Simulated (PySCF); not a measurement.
# A survey of 19F NMR shifts

PySCF 2.14 calculation with GIAO PBE0/pcSseg-1 shieldings and geometry: GFN2-xTB; single conformer, isolated molecule, equivalent nuclei averaged, non-relativistic.

Shieldings were converted by a linear fit to measured shifts: 19F (scatter 6.0 ppm rms, 7.0 ppm with the 5 outliers that the fit left out vs CFCl3, solution or neat liquid, with a term for F on sp3 carbon). A few per cent of atoms miss by over 2 rms, more outside the fitted compound classes.

Q: Give the 19F shifts of `COC[C@H](CF)O[SiH3]`, `CC(C)(CF)O[SiH2]O`, `C[SiH2]O[Si@H](C)C(F)F`, `FC(F)O[C@@H]1O[C@@H]1C(F)F`.

A: 
| compound | environment | δ (ppm) |
| --- | --- | --- |
| COC[C@H](CF)O[SiH3] | fluorine on an sp3 carbon | -222.0 |
| CC(C)(CF)O[SiH2]O | fluorine on an sp3 carbon | -221.5 |
| [CH3:1][SiH2:2][O:3][Si@H:4]([CH3:5])[CH:6]([F:7])[F:8] | F7: fluorine of a CF2 group | -140.8 |
| [CH3:1][SiH2:2][O:3][Si@H:4]([CH3:5])[CH:6]([F:7])[F:8] | F8: fluorine of a CF2 group | -142.8 |
| [F:1][CH:2]([F:3])[O:4][C@@H:5]1[O:6][C@@H:7]1[CH:8]([F:9])[F:10] | F1: fluorine of a CF2 group | -86.2 |
| [F:1][CH:2]([F:3])[O:4][C@@H:5]1[O:6][C@@H:7]1[CH:8]([F:9])[F:10] | F3: fluorine of a CF2 group | -89.5 |
| [F:1][CH:2]([F:3])[O:4][C@@H:5]1[O:6][C@@H:7]1[CH:8]([F:9])[F:10] | F9: fluorine of a CF2 group | -121.5 |
| [F:1][CH:2]([F:3])[O:4][C@@H:5]1[O:6][C@@H:7]1[CH:8]([F:9])[F:10] | F10: fluorine of a CF2 group | -122.0 |

Q: Match the shifts -50.1, -120.6, -226.0 ppm to `CCO[C@H](CF)O[SiH3]`, `CN([SiH3])C/C=C\F`, `C[SiH2][SiH2]C(F)(F)F`.

A: -50.1: C[SiH2][SiH2]C(F)(F)F (fluorine of a CF3 group); -120.6: CN([SiH3])C/C=C\F (vinylic fluorine); -226.0: CCO[C@H](CF)O[SiH3] (fluorine on an sp3 carbon).

Time and hardware: 7 timed runs behind this (PBE0/pcSseg-1 NMR shielding; inputs of 14 to 19 atoms) took 33 s to 1.8 min of wall time each (median 46 s), on one thread of various Arm Neoverse and Intel Xeon processors. The hosts were shared with other jobs, which can slow a run.
